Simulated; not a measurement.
The polonium ion Po3+, 81 electrons, occupied as [Hg] 6p0.5 6d0.5 (fractional occupations, a model configuration). Calculated with a radial shooting solver on a logarithmic mesh with Libxc functionals: Dirac Kohn-Sham, PBEsol, spin-unpolarised, spherical densities, point nucleus; open shells fill j = l - 1/2 first.

Normalised radial functions P(r) = r R(r) (large component), r in bohr:

r	5p3/2
0.001114	0.0024
0.001297	0.0031
0.001522	0.0042
0.001772	0.0056
0.00208	0.0075
0.002421	0.0098
0.002841	0.0131
0.003308	0.0171
0.003882	0.0226
0.004519	0.0294
0.005303	0.0386
0.006173	0.0496
0.007245	0.0642
0.008434	0.0813
0.009897	0.1034
0.01152	0.1284
0.01352	0.1591
0.01574	0.1919
0.01832	0.2273
0.0215	0.2651
0.02503	0.2980
0.02938	0.3242
0.0342	0.3345
0.04014	0.3218
0.04672	0.2797
0.05483	0.1976
0.06383	0.0826
0.07491	-0.0699
0.0872	-0.2269
0.1023	-0.3734
0.1191	-0.4570
0.1398	-0.4471
0.1628	-0.3219
0.191	-0.0760
0.2223	0.2196
0.2609	0.5088
0.3038	0.6671
0.3565	0.6315
0.415	0.3854
0.4831	-0.0211
0.5669	-0.5134
0.66	-0.9192
0.7745	-1.1758
0.9017	-1.2165
1.058	-1.0730
1.232	-0.8315
1.446	-0.5542
1.683	-0.3301
1.975	-0.1647
2.299	-0.0727
2.698	-0.0255
3.141	-0.0077
3.686	-0.0017
4.291	-0.0003
5.035	0.0000
5.862	0.0000
6.879	0.0000
8.008	0.0000
9.398	0.0000
10.94	0.0000

5p3/2: eigenvalue -129.09 eV, 3 radial nodes at r = 0.0698, 0.199, 0.480 bohr, <r> = 0.946 bohr, 90 % of the charge inside 1.36 bohr.

Timing: the run behind this took 0.27 s on one thread (processor not recorded).
